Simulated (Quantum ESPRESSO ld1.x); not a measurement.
Excited configurations of the fermium ion Fm+: one electron is placed in a higher orbital outside [Rn] 5f12. The ground configuration is [Rn] 5f12 7s1. Calculated with ld1.x of Quantum ESPRESSO 7.5: scalar-relativistic Kohn-Sham, LDA (Slater exchange, Perdew-Wang correlation), spin-polarised, spherical densities, point nucleus; open shells are filled with parallel spins first. Excitation = E - E(ground); binding = E(ion) - E, where the ion is the core of charge +2; n* = 2/sqrt(2 binding) in atomic units, and the quantum defect is n - n*.

| outer orbital | excitation (eV) | binding (eV) | n* | quantum defect | eigenvalue (eV) | <r> (bohr) |
|---|---|---|---|---|---|---|
| 6d | 3.420 | 9.700 | 2.369 | 3.631 | -6.271 | 3.063 |
| 6f | 9.562 | 3.559 | 3.911 | 2.089 | -2.579 | 8.589 |
| 7p | 4.731 | 8.390 | 2.547 | 4.453 | -6.445 | 4.714 |
| 7d | 8.437 | 4.684 | 3.409 | 3.591 | -3.579 | 7.693 |
| 7f | 10.749 | 2.372 | 4.790 | 2.210 | -1.831 | 14.83 |

The Delta-SCF ionisation energy is 13.121 eV (NIST Atomic Spectra Database: 12.4 eV, semi-empirical). Self-interaction in the functional shifts the binding energies and quantum defects, so they are the method's values and not measured ones. Open shells are spherical and high-spin; term and fine-structure splittings are not resolved. Spin-orbit splitting is averaged out at the scalar-relativistic level.

Beside tabulated values, note that scalar-relativistic runs lack spin-orbit coupling.

Timing: 7 timed runs behind this needed 1 to 1.1 s of wall time each (median 1.1 s), on one thread (processor not recorded).
